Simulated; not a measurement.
Input for the program: U-CCSD(T)/cc-pV(D+d)Z on AlH6N (SMILES N.[AlH3]), a point of a bond scan (R = 2.032 Å). Files ending in .json are basis or fitting sets from the Basis Set Exchange.

Input:
```yaml
crystal:
  periodic: [false, false, false]
  atoms:
    - {symbol: Al, position_ang: [-0.64629367, -0.10850671, 0.47668646]}
    - {symbol: H, position_ang: [0.06707896, -0.81536488, 1.71784195]}
    - {symbol: H, position_ang: [-1.09282390, 1.41419768, 0.65274904]}
    - {symbol: H, position_ang: [-1.52516027, -1.02710612, -0.48912127]}
    - {symbol: N, position_ang: [1.00801484, 0.16923634, -0.74348094]}
    - {symbol: H, position_ang: [0.48575844, 1.07631422, -2.48506422]}
    - {symbol: H, position_ang: [1.44479821, -0.71874870, -0.97340799]}
    - {symbol: H, position_ang: [1.70493426, 0.75017962, -0.28634659]}
basis:
  gaussian:
    orbitals: cc-pV_D+d_Z.json
correlation: {method: ccsd_t, electrons: outside_noble_gas}
scf: {omitted_lower_state_checks: [cluster_reference]}
magnetization: {spin_polarized: true, initial_magnetization: 0}
```

It printed:

```
WARN dft: RAYON_NUM_THREADS=1 ignored (pool sized by the plan → 1); use --threads N
Functional definition: HF
these checks for a lower state are left out or cut short: cluster_reference
integrals: 0.06 GiB planned
643 factors; integrals over basis functions are off by at most 1.1e-3 eV
mean field: 0.16 GiB planned
mean field evaluation 1: about -8151.6368 eV, gradient 1.9e1 eV
mean field evaluation 2: about -8151.6709 eV, gradient 1.9e1 eV
mean field evaluation 4: about -8154.4523 eV, gradient 2.2e0 eV
mean field evaluation 8: about -8154.5321 eV, gradient 5.2e-4 eV
mean field evaluation 16: about -8156.1762 eV, gradient 1.0e-1 eV
mean field evaluation 32: about -8152.1521 eV, gradient 1.5e1 eV
mean field evaluation 64: about -8154.8333 eV, gradient 5.7e0 eV
mean field -8156.17637494 eV, -299.7339533241 hartree, gradient 6.7e-6 eV, S^2 0.842464; 5 other end points of the search recorded, 0 dependent functions left out
6 core orbitals not correlated
reference -8156.17637494 eV, -299.7339533241 hartree; 7, 7 occupied and 54, 54 virtual orbitals, 643 factors
second order -6.39580961 eV of doubles, -0.00000000 eV of singles
coupled cluster: 0.21 GiB planned
cycle   1  -7.21365024 eV  change   -8.2e-1 eV  update   7.7e-2
cycle   2  -7.56933263 eV  change   -3.6e-1 eV  update   3.5e-2
cycle   3  -7.62278849 eV  change   -5.3e-2 eV  update   2.6e-2
cycle   4  -7.67746114 eV  change   -5.5e-2 eV  update   2.2e-2
cycle   5  -7.74632814 eV  change   -6.9e-2 eV  update   1.7e-2
cycle   6  -7.81309282 eV  change   -6.7e-2 eV  update   1.2e-2
cycle   7  -7.86244166 eV  change   -4.9e-2 eV  update   8.7e-3
cycle   8  -7.88211985 eV  change   -2.0e-2 eV  update   5.2e-3
cycle   9  -7.89017894 eV  change   -8.1e-3 eV  update   2.9e-3
cycle  10  -7.89070458 eV  change   -5.3e-4 eV  update   1.3e-3
cycle  11  -7.89210946 eV  change   -1.4e-3 eV  update   5.5e-4
cycle  12  -7.89199831 eV  change    1.1e-4 eV  update   2.4e-4
cycle  13  -7.89191740 eV  change    8.1e-5 eV  update   1.6e-4
cycle  14  -7.89190478 eV  change    1.3e-5 eV  update   1.1e-4
cycle  15  -7.89181113 eV  change    9.4e-5 eV  update   4.9e-5
cycle  16  -7.89184468 eV  change   -3.4e-5 eV  update   2.5e-5
cycle  17  -7.89186242 eV  change   -1.8e-5 eV  update   1.2e-5
cycle  18  -7.89187128 eV  change   -8.9e-6 eV  update   4.0e-6
coupled cluster: 0.21 GiB planned
perturbative correction -0.27140059 eV, -0.0099737878 hartree
Total energy: -8164.33964681 eV, -300.0339480322 hartree
Checks for a lower state left out: cluster_reference
```

Self-consistency was reached. Its determinant has ⟨S²⟩ = 0.84, a mixture of spin states.

Cost: around 4 core-seconds (rough).
